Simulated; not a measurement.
Species: Db2+. Configuration: [Rn] 5f14 6d2 7s1 (the NIST ground configuration). Calculated with a radial shooting solver on a logarithmic mesh with Libxc functionals: Dirac Kohn-Sham, BLYP, spin-unpolarised, spherical densities, finite nucleus; open shells fill j = l - 1/2 first; Fermi nuclear charge, rms radius 5.96 fm (estimated from 0.836 A^(1/3) + 0.57 fm).

Normalised radial functions P(r) = r R(r) (large component), r in bohr:

r,6d5/2
0.002275,0.0001
0.003108,0.0002
0.004246,0.0005
0.005801,0.0011
0.007925,0.0026
0.01083,0.0058
0.01467,0.0122
0.02004,0.0252
0.02738,0.0484
0.03741,0.0845
0.05111,0.1284
0.06982,0.1573
0.09539,0.1279
0.1303,0.0070
0.178,-0.1575
0.2432,-0.2080
0.3323,-0.0228
0.4539,0.2571
0.6202,0.2970
0.8472,-0.0210
1.157,-0.4529
1.581,-0.7109
2.16,-0.7001
2.951,-0.4959
4.032,-0.2465
5.508,-0.0771
7.525,-0.0128

6d5/2 (empty): eigenvalue -17.741 eV, 3 radial nodes at r = 0.132, 0.341, 0.834 bohr, <r> = 2.25 bohr, 90 % of the charge inside 3.40 bohr.

Time and hardware: the calculation behind this took 0.28 s (wall time) on one thread (processor not recorded).
